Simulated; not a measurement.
Species: BBr$_{2}$, net charge 0, doublet state. It need not be the lowest isomer of its formula. SMILES: Br[B]Br

Atoms: B1, Br2, Br3. Bonds: B1-Br2, B1-Br3.

Optimised bond lengths (Å) and angles (degrees) at several levels: PBE/def2-TZVP with the program; r2SCAN/def2-TZVP with the program; PBE0/def2-TZVP with the program.

| coordinate | PBE/def2-TZVP | r2SCAN/def2-TZVP | PBE0/def2-TZVP |
|---|---|---|---|
| B1-Br2 | 1.891 | 1.885 | 1.878 |
| Br2-B1-Br3 | 126.4 | 126.2 | 126.3 |
